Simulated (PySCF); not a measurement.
**Spin–spin couplings to the heavy atom in `C[Te][C@H](C)F`, C3H7FTe**

Geometry (Å), atoms numbered from 1 in this order:
```xyz
12

C     2.380    0.550    0.189
Te    0.485    1.566    0.195
C    -0.594   -0.320    0.391
C    -2.080   -0.103    0.487
F    -0.141   -0.989    1.499
H     2.551    0.057   -0.776
H     3.166    1.294    0.374
H     2.361   -0.182    1.007
H    -0.325   -0.921   -0.493
H    -2.464    0.377   -0.424
H    -2.586   -1.074    0.608
H    -2.332    0.525    1.354
```

Level of theory for the indirect couplings: PBE0/pcJ-1 (dyall-v2z on Te), gas phase, finite nuclei, PBE0-D3(BJ)/def2-SVP geometry (PySCF integrals, density fitting).

Non-relativistic values:
```tsv
coupling	atoms	J (Hz)
1J(125Te,13C)	Te2 – C1	142.6
1J(125Te,13C)	Te2 – C3	185.8
2J(125Te,13C)	Te2 – C4	-53.2
2J(125Te,19F)	Te2 – F5	-178.7
2J(125Te,1H)	Te2 – H6/H7/H8	-21.4
2J(125Te,1H)	Te2 – H9	-6.1
3J(125Te,1H)	Te2 – H10/H11/H12	-32.9
```

Problem. What do two-component X2C with spin–orbit coupling give?

Solution. 
| coupling | atoms | with spin–orbit (Hz) |
| --- | --- | --- |
| 1J(125Te,13C) | Te2 – C1 | 210.3 |
| 1J(125Te,13C) | Te2 – C3 | 277.5 |
| 2J(125Te,13C) | Te2 – C4 | -63.1 |
| 2J(125Te,19F) | Te2 – F5 | -156.0 |
| 2J(125Te,1H) | Te2 – H6/H7/H8 | -32.5 |
| 2J(125Te,1H) | Te2 – H9 | -9.0 |
| 3J(125Te,1H) | Te2 – H10/H11/H12 | -34.1 |

The largest listed coupling, 1J(125Te,13C), ends at 1.49 times its non-relativistic value. Equivalent partners are averaged, as under fast rotation. In the static structure 2J(125Te,1H) spreads over 1.2, -92.0, -6.8 Hz. In the static structure 3J(125Te,1H) spreads over -6.3, -80.0, -16.1 Hz.

Time and hardware: of two timed runs behind this (inputs of 12 atoms), the shorter needed 2.1 min of wall time and the longer 3.2 min, on one thread of Arm Neoverse V2. The hosts were shared with other jobs.
